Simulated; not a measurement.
Results of a calculation; reference values are marked as such.
Fractional charge and spin in the 6d shell of darmstadtium: the spin-up occupation runs from 4 to 5 and the spin-down occupation from 3 to 4; the fullest corner is Ds, [Rn] 5f14 7s(up 0.5, down 0.5) 6d(up 5, down 4). Code: a radial shooting solver on a logarithmic mesh with Libxc functionals. Model: scalar-relativistic Kohn-Sham, PBE, spin-polarised, spherical densities, finite nucleus; Fermi nuclear charge, rms radius of each element as measured or else 0.836 A^(1/3) + 0.57 fm. Energy (eV) above the fullest corner. The planes named below are the two flat planes that join the four corners, with an edge along up + down = one added electron.

| down \ up | 4 | 4.5 | 5 |
|---|---|---|---|
| 3 | 30.652 | 18.949 | 9.860 |
| 3.5 | 19.247 | 10.287 | 3.795 |
| 4 | 10.429 | 4.066 | 0.000 |

Corners above the fullest one (they belong to Ds+ and the next ion): (up 5, down 3) 9.860 eV, (up 4, down 4) 10.429 eV, (up 4, down 3) 30.652 eV. With half an added electron in each spin the energy lies 0.142 eV from the planes, and with half an added electron in spin up alone -1.307 eV. The planes are only a guide here: the flat-plane condition holds for ground states with one frontier orbital, while this shell is degenerate and averaged over m.

Run times: 9 timed runs behind this needed 0.45 to 0.49 s of wall time each (median 0.46 s), on one thread (processor not recorded).
